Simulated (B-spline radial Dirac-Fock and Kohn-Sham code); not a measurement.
# Rn⁴⁺: eigenvalues, ΔSCF and the reference

System: Rn⁴⁺, configuration [Xe] 4f14 5d10 6s2 6p2.

The density-functional columns are spherical, spin-unpolarised Dirac-Kohn-Sham results without Breit or QED terms: −ε is minus the orbital energy of the initial state and ΔSCF the difference of two total energies. The reference in the last column comes from Dirac-Fock (average of configuration) total-energy differences with a finite nucleus, the Breit interaction including its frequency dependence, and self-energy and vacuum-polarisation corrections. All numbers are from a radial atomic solver, in eV; a selection of levels is shown. The Kohn-Sham columns are given as differences from the reference. For the 1s level of heavy atoms much of the gap between ΔSCF and the reference is the Breit and QED part, -581.7 eV here; for other levels the error of the functional can be larger.

| level | PBE −ε − DF | PBE ΔSCF − DF | LDA −ε − DF | LDA ΔSCF − DF | Dirac-Fock |
| --- | --- | --- | --- | --- | --- |
| K (1s) | -45.5 | +650.1 | -120.1 | +572.9 | 98445.3 |
| L1 (2s) | -169.8 | -37.4 | -181.4 | -48.6 | 18108.2 |
| L2 (2p1/2) | -112.9 | +59.4 | -118.5 | +53.9 | 17383.3 |
| L3 (2p3/2) | -144.5 | -5.2 | -147.2 | -7.8 | 14664.4 |
| M1 (3s) | -104.1 | -62.8 | -107.2 | -65.8 | 4536.1 |
| M2 (3p1/2) | -84.0 | -39.4 | -85.3 | -40.5 | 4210.7 |
| M3 (3p3/2) | -85.2 | -45.9 | -85.6 | -46.2 | 3589.7 |
| M4 (3d3/2) | -62.2 | -15.1 | -62.0 | -14.8 | 3067.6 |
| M5 (3d5/2) | -64.5 | -19.2 | -64.2 | -18.8 | 2939.6 |
| N1 (4s) | -61.5 | -41.6 | -63.0 | -43.1 | 1151.3 |
| N2 (4p1/2) | -52.8 | -32.8 | -53.5 | -33.5 | 1007.6 |
| N3 (4p3/2) | -51.8 | -33.2 | -52.6 | -33.9 | 850.2 |
| N4 (4d3/2) | -38.7 | -20.1 | -38.8 | -20.2 | 617.8 |
| N5 (4d5/2) | -38.6 | -20.4 | -38.6 | -20.4 | 588.5 |
| N6 (4f5/2) | -19.1 | -0.7 | -18.6 | -0.3 | 282.7 |
| N7 (4f7/2) | -19.3 | -1.2 | -18.8 | -0.7 | 275.9 |
| O1 (5s) | -23.8 | -12.5 | -23.5 | -12.2 | 268.0 |
| O2 (5p1/2) | -18.6 | -7.7 | -18.2 | -7.3 | 213.9 |
| O3 (5p3/2) | -18.7 | -8.5 | -18.6 | -8.4 | 181.2 |
| O4 (5d3/2) | -8.6 | +0.6 | -8.4 | +0.8 | 100.5 |
| O5 (5d5/2) | -8.7 | +0.3 | -8.5 | +0.5 | 96.08 |
| P1 (6s) | -4.5 | +1.7 | -4.0 | +2.2 | 66.24 |
| P2,3 (6p) | -4.4 | +0.8 | -4.0 | +1.3 | 49.49 |

Values without a named source are computed, but for edge energies of neutral atoms, which are taken from tables.

Time and hardware: one of the runs behind this took 17 s of wall time on one thread of Arm Neoverse V1. The host was shared with other jobs.
